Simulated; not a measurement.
Bonds to the group Y in adamantane-like cage (HSi)3(YSi)O6. All species are isolated molecules in the gas phase. Each species was relaxed from one start; no search for lower structures was made at this level. Strings in code marks are SMILES.

The HOMO–LUMO gap from two functionals at the same geometries (B3LYP-D3(BJ)/def2-SVP), both: PBE-D3(BJ)/def2-SVP and B3LYP-D3(BJ)/def2-SVP. B3LYP has the VWN-RPA correlation part, as in Gaussian.

```tsv
species	PBE-D3(BJ)/def2-SVP (eV)
Y = methyl (adamantane-like cage (HSi)3(methylSi)O6)	7.49
Y = ethyl (adamantane-like cage (HSi)3(ethylSi)O6)	7.43
Y = tert-butyl (adamantane-like cage (HSi)3(tert-butylSi)O6)	7.16
Y = vinyl (adamantane-like cage (HSi)3(vinylSi)O6)	5.42
Y = phenyl	4.75
Y = trifluoromethyl (adamantane-like cage (HSi)3(trifluoromethylSi)O6)	7.36
```

Q: What does B3LYP-D3(BJ)/def2-SVP give for each?

A: 
- Y = methyl (adamantane-like cage (HSi)3(methylSi)O6): 9.72
- Y = ethyl (adamantane-like cage (HSi)3(ethylSi)O6): 9.62
- Y = tert-butyl (adamantane-like cage (HSi)3(tert-butylSi)O6): 9.07
- Y = vinyl (adamantane-like cage (HSi)3(vinylSi)O6): 7.19
- Y = phenyl: 6.23
- Y = trifluoromethyl (adamantane-like cage (HSi)3(trifluoromethylSi)O6): 9.60
Over these rows, drawn at random from the members with no instability flagged (it was tested for open shells, ions and some series alone), PBE minus B3LYP-D3(BJ): mean -1.97 eV, from -2.24 eV to -1.48 eV.
